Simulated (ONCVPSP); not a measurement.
Po: variants of one ONCV potential

Base potential:

- Element: polonium (Po)
- Generator: ONCVPSP 4.0.1
- Type: optimised norm-conserving Vanderbilt (ONCV)
- Functional: PBE
- Relativity: fully relativistic
- Frozen core: [Kr] 4d10 4f14
- Valence charge: 24
- Reference configuration: 5s2 5p6 5d10 6s2 6p4
- Partial waves: 5s+6s: rc 1.30 bohr, ncon 4, nbas 7, qcut 10.5 1/bohr, 2 projectors; 5p+6p: rc 1.30 bohr, ncon 3, nbas 8, qcut 10 1/bohr, 2 projectors; 5d: rc 1.55 bohr, ncon 4, nbas 9, qcut 8.4 1/bohr, 2 projectors, debl 1.5 Ha; f scattering state at 0.2 Ha: rc 1.45 bohr, ncon 4, nbas 7, qcut 7.6 1/bohr, 2 projectors, debl 2.1 Ha
- Local potential: polynomial inside 1.05 bohr (lpopt 4, dvloc0 4 Ha)
- Core correction: Teter function fitted to the true core (icmod 2), fcfact 0.5

Open shells are filled in proportion to 2j + 1.

All-electron outer shells of the reference configuration (PBE, scalar-relativistic, ld1.x):

| shell | level (eV) | outermost node (bohr) | outermost maximum (bohr) |
| --- | --- | --- | --- |
| 4d | -458.93 | 0.18 | 0.38 |
| 4f | -173.13 | – | 0.34 |
| 5s | -171.91 | 0.43 | 0.76 |
| 5p | -106.19 | 0.47 | 0.83 |
| 5d | -33.23 | 0.50 | 0.99 |
| 6s | -16.91 | 0.96 | 1.79 |
| 6p | -5.62 | 1.11 | 2.30 |

Cutoffs, loose and tight: the cutoffs (Ha) at which the residual kinetic energy of the hardest occupied pseudo-wave falls to 1 and 0.1 mHa per electron. They do not see the model core or the augmentation charge, which bear on the density cutoff. Test errors are all-electron minus pseudo excitation energies from the reference, over the configurations 5s2 5p6 5d10 6s2 6p3; 5s2 5p6 5d10 6s2 6p2; 5s2 5p6 5d10 6s2 6p1; 5s2 5p6 5d10 6s2 6p0. A dash means not determined; rows that change the core or the reference have their own tests.

A true bound ghost makes a file unfit for plane-wave use even where its test errors are small: the radial tests pick states by their node count and pass the ghost by.

```tsv
change	outcome	cutoff, loose	cutoff, tight	bound ghosts	GHOST(+) flags above zero	largest test error (meV)
base	generated	40 Ha	47 Ha	f7/2	s, f7/2	+1.3
core correction none	generated	40 Ha	47 Ha	f7/2	s, f7/2	+1.7
```

(1) What comes out with this change to the base: scalar-relativistic?

(2) What comes out with this change to the base: f: qcut 4.4?

Results:

(1) outcome: generated; cutoff, loose: 40 Ha; cutoff, tight: 47 Ha; bound ghosts: none; GHOST(+) flags above zero: s, f; largest test error (meV): -44.

(2) outcome: generated; cutoff, loose: 40 Ha; cutoff, tight: 47 Ha; bound ghosts: none; GHOST(+) flags above zero: s, f7/2, f5/2; largest test error (meV): +1.3.

Cost: 4 timed runs behind this needed 4.2 to 6.6 s of wall time each, on one thread (processor not recorded).
